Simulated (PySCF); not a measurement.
Vertical excitations of a molecule C₂H₄N₂OSi from TDDFT-LC-ωPBE/def2-SVPD (PySCF 2.14.0), as energy in eV (oscillator strength): 3.76 (0.001), 3.86 (0.000), 5.93 (0.029), 7.17 (0.007), 7.36 (0.035), 7.53 (0.002), 7.68 (0.002), 8.15 (0.001), 8.21 (0.222), 8.29 (0.059). Lowest triplet (TDA): 3.12 eV. Geometry optimised at r2SCAN-D4/def2-SVP. Other conformers were not sampled.

Q: Which structure fits?
A. N#C/N=C/O[SiH3]
B. O[SiH]1N=CC=N1
C. N#C/C=N/[SiH2]O
D. O[Si@H]1C=NC=N1

A: B, O[SiH]1N=CC=N1
